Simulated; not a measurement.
Results of a calculation; reference values are marked as such.
No2+, configuration [Rn] 5f14 (the NIST ground configuration).

Code: a radial shooting solver on a logarithmic mesh with Libxc functionals. Model: Dirac Kohn-Sham, exchange-only B88, spin-unpolarised, spherical densities, point nucleus.

Energy parts (eV):
| part | energy |
|---|---|
| total | -1001576.12 |
| kinetic | 1320825.53 |
| electron-nucleus | -2672939.39 |
| Hartree | 366313.64 |
| exchange | -15775.91 |

Orbitals (lengths in bohr, moments of r in powers of bohr; r(90%) holds 90 % of the orbital's charge):
[
 {"orbital": "1s1/2", "occ.": "2", "eigenvalue (eV)": "-150024.7", "r(90%)": "0.0217", "<1/r>": "151.4", "small-component weight": "1.64e-01"},
 {"orbital": "2s1/2", "occ.": "2", "eigenvalue (eV)": "-29192.63", "r(90%)": "0.0762", "<1/r>": "39.23", "small-component weight": "3.95e-02"},
 {"orbital": "2p1/2", "occ.": "2", "eigenvalue (eV)": "-28217.64", "r(90%)": "0.0654", "<1/r>": "39.00", "small-component weight": "3.96e-02"},
 {"orbital": "2p3/2", "occ.": "4", "eigenvalue (eV)": "-21716.28", "r(90%)": "0.0810", "<1/r>": "25.71", "small-component weight": "3.18e-02"},
 {"orbital": "3s1/2", "occ.": "2", "eigenvalue (eV)": "-7606.787", "r(90%)": "0.185", "<1/r>": "14.02", "small-component weight": "1.37e-02"},
 {"orbital": "3p1/2", "occ.": "2", "eigenvalue (eV)": "-7168.206", "r(90%)": "0.178", "<1/r>": "13.88", "small-component weight": "1.37e-02"},
 {"orbital": "3p3/2", "occ.": "4", "eigenvalue (eV)": "-5629.777", "r(90%)": "0.207", "<1/r>": "10.34", "small-component weight": "1.14e-02"},
 {"orbital": "3d3/2", "occ.": "4", "eigenvalue (eV)": "-4973.804", "r(90%)": "0.184", "<1/r>": "10.24", "small-component weight": "1.13e-02"},
 {"orbital": "3d5/2", "occ.": "6", "eigenvalue (eV)": "-4683.773", "r(90%)": "0.191", "<1/r>": "9.622", "small-component weight": "1.07e-02"},
 {"orbital": "4s1/2", "occ.": "2", "eigenvalue (eV)": "-2055.537", "r(90%)": "0.386", "<1/r>": "5.998", "small-component weight": "5.18e-03"},
 {"orbital": "4p1/2", "occ.": "2", "eigenvalue (eV)": "-1853.037", "r(90%)": "0.387", "<1/r>": "5.870", "small-component weight": "5.07e-03"},
 {"orbital": "4p3/2", "occ.": "4", "eigenvalue (eV)": "-1431.681", "r(90%)": "0.441", "<1/r>": "4.662", "small-component weight": "4.18e-03"},
 {"orbital": "4d3/2", "occ.": "4", "eigenvalue (eV)": "-1122.219", "r(90%)": "0.442", "<1/r>": "4.491", "small-component weight": "3.96e-03"},
 {"orbital": "4d5/2", "occ.": "6", "eigenvalue (eV)": "-1048.537", "r(90%)": "0.457", "<1/r>": "4.271", "small-component weight": "3.76e-03"},
 {"orbital": "4f5/2", "occ.": "6", "eigenvalue (eV)": "-640.6657", "r(90%)": "0.448", "<1/r>": "4.038", "small-component weight": "3.42e-03"},
 {"orbital": "4f7/2", "occ.": "8", "eigenvalue (eV)": "-619.9565", "r(90%)": "0.455", "<1/r>": "3.955", "small-component weight": "3.34e-03"},
 {"orbital": "5s1/2", "occ.": "2", "eigenvalue (eV)": "-484.9353", "r(90%)": "0.769", "<1/r>": "2.730", "small-component weight": "1.83e-03"},
 {"orbital": "5p1/2", "occ.": "2", "eigenvalue (eV)": "-400.7742", "r(90%)": "0.797", "<1/r>": "2.611", "small-component weight": "1.72e-03"},
 {"orbital": "5p3/2", "occ.": "4", "eigenvalue (eV)": "-289.7119", "r(90%)": "0.915", "<1/r>": "2.143", "small-component weight": "1.37e-03"},
 {"orbital": "5d3/2", "occ.": "4", "eigenvalue (eV)": "-169.2286", "r(90%)": "1.02", "<1/r>": "1.924", "small-component weight": "1.15e-03"},
 {"orbital": "5d5/2", "occ.": "6", "eigenvalue (eV)": "-152.9933", "r(90%)": "1.06", "<1/r>": "1.833", "small-component weight": "1.07e-03"},
 {"orbital": "5f5/2", "occ.": "6", "eigenvalue (eV)": "-20.7244", "r(90%)": "1.66", "<1/r>": "1.303", "small-component weight": "5.83e-04"},
 {"orbital": "5f7/2", "occ.": "8", "eigenvalue (eV)": "-18.3882", "r(90%)": "1.75", "<1/r>": "1.256", "small-component weight": "5.48e-04"},
 {"orbital": "6s1/2", "occ.": "2", "eigenvalue (eV)": "-77.5263", "r(90%)": "1.72", "<1/r>": "1.123", "small-component weight": "4.37e-04"},
 {"orbital": "6p1/2", "occ.": "2", "eigenvalue (eV)": "-52.5588", "r(90%)": "1.95", "<1/r>": "0.9921", "small-component weight": "3.47e-04"},
 {"orbital": "6p3/2", "occ.": "4", "eigenvalue (eV)": "-35.9850", "r(90%)": "2.40", "<1/r>": "0.7851", "small-component weight": "2.28e-04"},
 {"orbital": "6d3/2", "occ.": "0", "eigenvalue (eV)": "-12.6063", "r(90%)": "4.05", "<1/r>": "0.4852", "small-component weight": "8.12e-05"},
 {"orbital": "6d5/2", "occ.": "0", "eigenvalue (eV)": "-11.8320", "r(90%)": "4.29", "<1/r>": "0.4537", "small-component weight": "7.03e-05"},
 {"orbital": "7s1/2", "occ.": "0", "eigenvalue (eV)": "-15.5364", "r(90%)": "4.58", "<1/r>": "0.3938", "small-component weight": "5.91e-05"}
]

The highest occupied level is 5f7/2 at -18.388 eV. Summed over all electrons, <r^2> = 51.73 bohr^2, which gives a Langevin (diamagnetic) susceptibility term of -41 x 10^-6 cm^3/mol. For comparison, the ionisation energy in NIST's Atomic Spectra Database is 25.8 eV (semi-empirical). In exact Kohn-Sham theory the highest level is minus the ionisation energy, but local and semilocal functionals leave it too shallow, through self-interaction and a potential that decays too fast; potentials with the right tail come closer.

Time and hardware: the calculation behind this took 0.27 s on one thread (processor not recorded).
